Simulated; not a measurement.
W26+, 48 electrons, occupied as [Kr] 4d10 4f2.

Calculated with a radial shooting solver on a logarithmic mesh with Libxc functionals: scalar-relativistic Kohn-Sham, exchange-only r2SCAN, spin-polarised, spherical densities, finite nucleus; open shells are filled with parallel spins first (spin-orbit coupling, left out, can overturn this in heavy ions); meta-GGA in the generalised Kohn-Sham scheme; Fermi nuclear charge, rms radius 5.3658 fm.

Energy parts (Ry):
part                   energy
total             -31672.3428
kinetic            34958.8389
electron-nucleus  -75200.0701
Hartree             9142.3172
exchange            -573.4288

Orbitals (lengths in bohr, moments of r in powers of bohr; r(90%) holds 90 % of the orbital's charge):
orbital  occ.  eigenvalue (Ry)      <r^2>  r(90%)      <r>  <1/r>
1s up       1        -5175.068  0.0004632  0.0334  0.01835  87.05
1s down     1        -5175.068  0.0004632  0.0334  0.01835  87.05
2s up       1        -947.0630   0.007124   0.120  0.07758  20.36
2s down     1        -947.0605   0.007124   0.120  0.07758  20.36
2p up       3        -835.8704   0.005899   0.113  0.06947  18.44
2p down     3        -835.8677   0.005899   0.113  0.06947  18.44
3s up       1        -267.4480    0.04590   0.294   0.2004  7.573
3s down     1        -267.2286    0.04585   0.293   0.2003  7.578
3p up       3        -234.3389    0.04661   0.300   0.2006  6.988
3p down     3        -234.1178    0.04655   0.299   0.2004  6.994
3d up       5        -196.2859    0.03868   0.282   0.1818  6.587
3d down     5        -196.1163    0.03861   0.281   0.1817  6.592
4s up       1        -100.8297     0.2063   0.609   0.4285  3.386
4s down     1        -100.4838     0.2067   0.610   0.4289  3.381
4p up       3        -89.21863     0.2257   0.641   0.4468  3.134
4p down     3        -88.88651     0.2263   0.642   0.4474  3.128
4d up       5        -74.67223     0.2391   0.670   0.4572  2.888
4d down     5        -74.33541     0.2397   0.671   0.4578  2.882
4f up       2        -59.01894     0.2271   0.674   0.4449  2.626
4f down     0        -58.63458     0.2281   0.675   0.4457  2.622

The highest occupied level is 4f up at -802.99 eV. Summed over all electrons, <r^2> = 5.425 bohr^2, which gives a Langevin (diamagnetic) susceptibility term of -4.3 x 10^-6 cm^3/mol. The spin density at the nucleus is -9.39 e/bohr^3 (1s 0.05, 2s -1.56, 3s -28.10, 4s 20.22).

Run on one thread of a shared host, so times are rough (Arm Neoverse N1): 0.2 s of CPU time, 0.2 s wall, 10 iterations on 2189 mesh points.
